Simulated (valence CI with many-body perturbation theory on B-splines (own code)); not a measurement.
# Questions on Ts⁸⁴⁺

Level of theory: configuration interaction combined with many-body perturbation theory (CI+MBPT): five valence electrons over a frozen Dirac-Fock core [Ar] 3d10, a basis of 9 s, 9 p, 8 d, 6 f, 3 g, 1 h functions for each j, with the one-electron correlation potential Σ1 (screened to all orders), the two-electron term Σ2, the three-electron term Σ3, Breit, model QED; selected single and double excitations, second order for the rest (own B-spline code, finite nucleus).

No measured spectrum was set against this ion. As an estimate, large intervals hold to a few tenths of a per cent, small ones and those within an open d or f shell to about a per cent. Among the levels kept, up to 630 cm⁻¹ of a level comes from second order outside the variational space, and about a tenth of that is noise between levels of different J, which matters for small intervals. The start configuration was taken from a lighter ion of the sequence.

Levels are named by their leading jj configuration (3d3/2^4 stands for four electrons in 3d with j = 3/2), which in mixed levels can hold well under half, so a name can repeat and another be missing.

Rates and lifetimes use the calculated energies. Strong lines usually hold to 10 to 20 %, long lifetimes can be off by a factor of two.

Q: What is the ground level?

A: (4s^2 4p1/2^2 4p3/2) J=3/2, composition 50 % 4s2 4p3 2P° + 28 % 4s2 4p3 2D° + 23 % 4s2 4p3 4S°, g = 1.322.

Q: Name the longest-lived excited levels whose lifetime is computed, and their main decay.

A: (4s^2 4p1/2 4p3/2 4d5/2) J=9/2 at 129.96 Ry lives 185 ps, mostly by E2 to (4s^2 4p1/2^2 4d5/2) J=5/2; (4s^2 4p1/2 4p3/2^2) J=1/2 at 92.10 Ry lives 85.1 ps, mostly by M1 to (4s^2 4p1/2^2 4p3/2) J=3/2.

Q: Where does the other parity begin?

A: At (4s^2 4p1/2^2 4d3/2) J=3/2, 23.49 Ry.

Q: How well does LS coupling describe the low levels?

A: Among the lowest 20 levels the leading LS term, summed over configurations, holds 55 % on average. For single configurations the figures are 55 % in LS and 98 % in jj coupling. Terms mix most in the J = 5/2 level at 40.07 Ry, where the leading one holds 37 %.

Q: What is the ionisation energy?

A: 7410.7 eV.

Q: Among levels below 159.78 Ry, which E1 lines absorb most strongly from the ground level?

A: to (4s^2 4p1/2 4p3/2 4d3/2) J=5/2 at 0.7818 nm, f = 1.04; to (4s^2 4p1/2 4p3/2 4d3/2) J=3/2 at 0.7798 nm, f = 1.01; to (4s 4p1/2^2 4p3/2^2) J=3/2 at 0.8348 nm, f = 0.478.

Q: What are the static dipole polarisabilities of the lowest levels?

A: (4s^2 4p1/2^2 4p3/2) J=3/2 0.00228 (tensor 4.5e-05) bohr³, of which the core gives 0.000223.

The run behind this took 5.6 min of wall time on one thread of Intel Xeon Platinum 8259CL (Skylake/Cascade Lake). The host was shared with other jobs.
